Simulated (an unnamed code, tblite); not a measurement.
Spin states of fac-FeCl3(THF)3 (C12H24Cl3FeO3), formally d⁵, each relaxed with PBE-D4/def2-SVP in the unnamed code. Electronic energies in the gas phase.

The xTB rows come from tblite. LC-ωPBE has ω = 0.4 bohr⁻¹. Correlated methods freeze 35 core orbitals; core or outer-core shells of Fe are correlated, in sets that lack core-valence functions. The rows differ in basis, and correlated rows in double-zeta sets carry the largest basis error. Single mean-field runs in def2-TZVP are fitted with def2-universal-jkfit. The name describes the sextet; other states may take another shape.

Quartet geometry:

```xyz
43

Fe   -1.1527    0.0016    0.9658
Cl   -2.0372   -2.0253    1.3036
O     0.2680    1.6162    0.6864
C     1.6722    1.3879    0.9997
C     2.2389    2.7711    1.2897
C     1.0564    3.4314    2.0080
C    -0.1332    2.9319    1.1983
H     2.1266    0.8561    0.1433
H     1.7262    0.7401    1.8995
H     3.1601    2.7221    1.9029
H     2.4806    3.3079    0.3477
H     0.9813    3.0525    3.0477
H     1.1115    4.5369    2.0390
H    -1.0646    2.8042    1.7788
H    -0.3489    3.5733    0.3162
Cl   -0.7079    0.2129    3.1240
O    -1.2894   -0.2420   -1.0853
C    -0.8814    0.8850   -1.9130
C    -1.6072    0.6791   -3.2359
C    -2.9394    0.0888   -2.7568
C    -2.4961   -0.8590   -1.6502
H     0.2238    0.8746   -1.9750
H    -1.2152    1.8163   -1.4105
H    -1.7185    1.6262   -3.7991
H    -1.0624   -0.0430   -3.8804
H    -3.5768    0.8860   -2.3229
H    -3.5094   -0.4291   -3.5522
H    -3.2256   -0.9844   -0.8299
H    -2.2021   -1.8602   -2.0324
Cl   -2.9567    1.4123    0.7453
O     0.8481   -1.3330    0.5238
C     0.7977   -2.2203   -0.6176
C     1.7034   -3.3954   -0.2611
C     1.4481   -3.5155    1.2465
C     1.3842   -2.0514    1.6700
H     1.1175   -1.6531   -1.5154
H    -0.2519   -2.5580   -0.7558
H     1.4484   -4.3114   -0.8298
H     2.7687   -3.1522   -0.4617
H     0.4665   -3.9975    1.4313
H     2.2287   -4.0836    1.7890
H     0.7226   -1.8591    2.5366
H     2.3968   -1.6408    1.8916
```

Sextet geometry:

Cartesian coordinates in Å:
```
Fe 0.2129 1.4873 0.6661
Cl 1.0875 1.5134 2.7609
O -0.3764 0.8059 -1.4531
C 0.6004 0.1265 -2.2837
C 0.1981 0.4450 -3.7198
C -0.3314 1.8766 -3.5713
C -1.0931 1.7936 -2.2542
H 0.5843 -0.9505 -2.0254
H 1.6043 0.5395 -2.0502
H 1.0514 0.3570 -4.4212
H -0.6056 -0.2378 -4.0698
H 0.5126 2.5890 -3.4657
H -0.9707 2.2080 -4.4124
H -1.1257 2.7403 -1.6834
H -2.1348 1.4251 -2.3939
Cl 1.5992 2.8824 -0.4661
O -1.2170 -0.2424 1.1743
C -2.2769 -0.5908 0.2470
C -3.3748 -1.2079 1.1068
C -3.2535 -0.3744 2.3882
C -1.7424 -0.2431 2.5365
H -1.8543 -1.2660 -0.5225
H -2.6315 0.3400 -0.2443
H -4.3701 -1.1401 0.6248
H -3.1652 -2.2796 1.3121
H -3.6988 0.6302 2.2359
H -3.7286 -0.8405 3.2730
H -1.4112 0.6878 3.0333
H -1.2948 -1.1113 3.0710
Cl -1.6642 2.7422 0.9008
O 1.6315 -0.3014 0.3981
C 1.3910 -1.5257 1.1374
C 2.7595 -2.1835 1.2770
C 3.6644 -0.9557 1.4366
C 3.0558 0.0180 0.4343
H 0.6425 -2.1231 0.5811
H 0.9736 -1.2588 2.1313
H 2.8017 -2.8817 2.1361
H 3.0236 -2.7515 0.3594
H 3.5695 -0.5400 2.4608
H 4.7343 -1.1584 1.2362
H 3.1627 1.0832 0.7108
H 3.4603 -0.1266 -0.5928
```

Run but left out: HF/def2-SVP, BHLYP-D4/def2-TZVP, B2PLYP/def2-TZVP, MP2/def2-SVP (quartet: ⟨S²⟩ 4.06 to 4.63, where a pure state has 3.75).

The doublet was relaxed too but is left out (⟨S²⟩ 1.08 to 2.07, where a pure state has 0.75).

```csv
level,sextet − quartet (kJ/mol),lowest of these,remarks
GFN2-xTB,110.3,quartet,–
r2SCAN-D4/def2-TZVP,-100.8,sextet,spin-contaminated (⟨S²⟩ 3.88) (quartet)
LC-ωPBE/def2-TZVP,-80.6,sextet,spin-contaminated (⟨S²⟩ 3.88) (quartet)
RPA@PBE/def2-SVP,-92.1,sextet,–
```

Q: Estimate the rows for GFN1-xTB, PBE-D4/def2-TZVP, PBE0-D4/def2-TZVP.

A: 
```
            level  sextet − quartet (kJ/mol)  lowest of these                                  remarks
         GFN1-xTB                       98.8          quartet                                        –
 PBE-D4/def2-TZVP                      -64.0           sextet                                        –
PBE0-D4/def2-TZVP                     -101.4           sextet  spin-contaminated (⟨S²⟩ 3.93) (quartet)
```

The xTB methods have no term that favours high spin, so they put low spin too low.

Q: How do the metal–ligand distances follow the spin state?

A: 
| state | donor atoms | mean metal–ligand distance (Å) | range (Å) | Mulliken spin on the metal (PBE0) |
| --- | --- | --- | --- | --- |
| quartet | 6 | 2.239 | 2.07–2.45 | 3.09 |
| sextet | 6 | 2.285 | 2.27–2.30 | 4.18 |

⟨S²⟩ at PBE0-D4/def2-TZVP: quartet 3.93 (pure 3.75).

Run times (inputs of 43 atoms), wall time on AMD EPYC 7R13, plus one NVIDIA H100 GPU. For example: PBE-D4/def2-TZVP single point in the unnamed code (2 runs), 11 to 12 s each on one NVIDIA H100 GPU, with 2 threads; PBE0-D4/def2-TZVP single point in the unnamed code (2 runs), 16 to 21 s each on one NVIDIA H100 GPU, with 2 threads; LC-wPBE/def2-TZVP single point in the unnamed code (2 runs), 17 to 24 s each on one NVIDIA H100 GPU, with 2 threads; r2SCAN-D4/def2-TZVP single point in the unnamed code (2 runs), 19 to 23 s each on one NVIDIA H100 GPU, with 2 threads; PBE-D4/def2-SVP relaxation in the unnamed code (2 runs), 67 to 68 s each on one NVIDIA H100 GPU, with 2 threads. The times give a sense of scale, and aren't a controlled comparison. The hosts and some GPUs were shared, so the times are rough. The unnamed code was a development build.
